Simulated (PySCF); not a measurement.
The vertical singlet excitations below were computed for one of the candidates. Computed with PySCF, TDDFT wB97X-D/def2-SVPD, vertical, gas phase, core orbitals frozen in the response. Geometries: GFN2-xTB, one conformer each.

```json
{"state": "S1", "E (eV)": "3.32", "f": "0.0047"}
{"state": "S2", "E (eV)": "4.10", "f": "0.0001"}
{"state": "S3", "E (eV)": "5.65", "f": "0.010"}
{"state": "S4", "E (eV)": "5.65", "f": "0.103"}
{"state": "S5", "E (eV)": "6.03", "f": "0.0000"}
{"state": "S6", "E (eV)": "6.43", "f": "0.0032"}
{"state": "S7", "E (eV)": "6.65", "f": "0.097"}
{"state": "S8", "E (eV)": "6.86", "f": "0.0040"}
```

Task: Which candidate is it? All have the formula C5H7N3.
A. `c1n[nH]nc1C1CC1`
B. `n1ncnc(c1C)C`
C. `n1c(C)c(cnn1)C`

Result: B. Its S1, at 3.32 eV, is the lowest among the candidates; the nearest of the others has S1 at 3.71 eV. S1 is HOMO→LUMO (99%). Löwdin shares by element: HOMO nitrogen 77%, carbon 8% or more (atoms not listed hold the other 15%); LUMO nitrogen 62%, carbon 19% or more (atoms not listed hold the other 20%). At the same level the other candidates give, for their lowest levels:
- `c1n[nH]nc1C1CC1`: 6.31 eV (f 0.132); 6.47 eV (f 0.000); 7.26 eV (f 0.013); 7.36 eV (f 0.010); 7.57 eV (f 0.007); T1 4.70 eV; HOMO -8.95, LUMO 1.63 eV
- `Cc1cnnnc1C`: 3.71 eV (f 0.005); 4.02 eV (f 0.000); 4.39 eV (f 0.000); 4.63 eV (f 0.005); 5.95 eV (f 0.013); T1 2.80 eV; HOMO -8.76, LUMO 0.22 eV
Triplets come from the Tamm–Dancoff approximation.

Cost: 3 timed runs behind this (TDDFT wB97X-D/def2-SVPD; inputs of 15 atoms) took 41 to 78 s of wall time each, on one thread of Arm Neoverse V1 or Intel Xeon Platinum 8488C (where recorded). Some hosts were shared with other jobs.
